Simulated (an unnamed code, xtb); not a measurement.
One start, two levels: CH12Si4 (intended: SMILES C[Si]([SiH3])([SiH3])[SiH3]), positions of C1 and Si4 exchanged.

```xyz
17

C      0.7379    -2.0541     0.2411
Si     0.0489     0.0611     0.0781
Si    -2.1646     0.1389     0.3419
Si     0.8732     1.0914     1.3971
Si     0.5811     0.8581    -1.9359
H      0.6066     0.6927     2.3974
H      1.9736     1.0507     1.2633
H      0.5285     2.1425     1.3135
H     -2.8049    -0.6754    -0.7014
H     -2.5137    -0.3911     1.6680
H     -2.6173     1.5332     0.2294
H      0.3820    -2.5790     1.5674
H      2.1964    -2.1038     0.0623
H      0.0833    -2.8575    -0.8018
H      2.0399     0.8014    -2.1096
H      0.1219     2.2506    -2.0429
H     -0.0728     0.0402    -2.9678
```
Charge 0, spin multiplicity 1.

With GFN2-xTB in xtb 6.7.1 the first stationary point (minimum) lies 440.1 kcal/mol below the start; it is the intended molecule with like atoms exchanged.

Q: What does PBE0/def2-TZVP, restricted as run in the unnamed code give from the same start?

A: The same connectivity: the first stationary point (minimum) lies 326.6 kcal/mol below the start; it is the intended molecule with like atoms exchanged; point group C3v.
Bonds (Å): C1–Si2 1.892, C1–H12 1.092, C1–H13 1.092, C1–H14 1.092, Si2–Si3 2.344, Si2–Si4 2.344, Si2–Si5 2.344, Si3–H9 1.490, Si3–H10 1.490, Si3–H11 1.488, Si4–H6 1.490, Si4–H7 1.490, Si4–H8 1.488, Si5–H15 1.490 (the first ones only); angles (°): Si2–C1–H12 110.7, Si2–C1–H13 110.7, Si2–C1–H14 110.7, H12–C1–H13 108.2, H12–C1–H14 108.2, H13–C1–H14 108.2, C1–Si2–Si3 110.8, C1–Si2–Si4 110.8, C1–Si2–Si5 110.8, Si3–Si2–Si4 108.1, Si3–Si2–Si5 108.1, Si4–Si2–Si5 108.1, Si2–Si3–H9 110.8, Si2–Si3–H10 110.8 (the first ones only).  Bonds are judged by distance (1.2 times the sum of covalent radii, 1.32 for bridging hydrogen, 1.5 where pieces are held stiffly; atoms across a flat four-ring of two O, N, S or halogen bridges, and doubly bridged s-block atoms, are not joined).
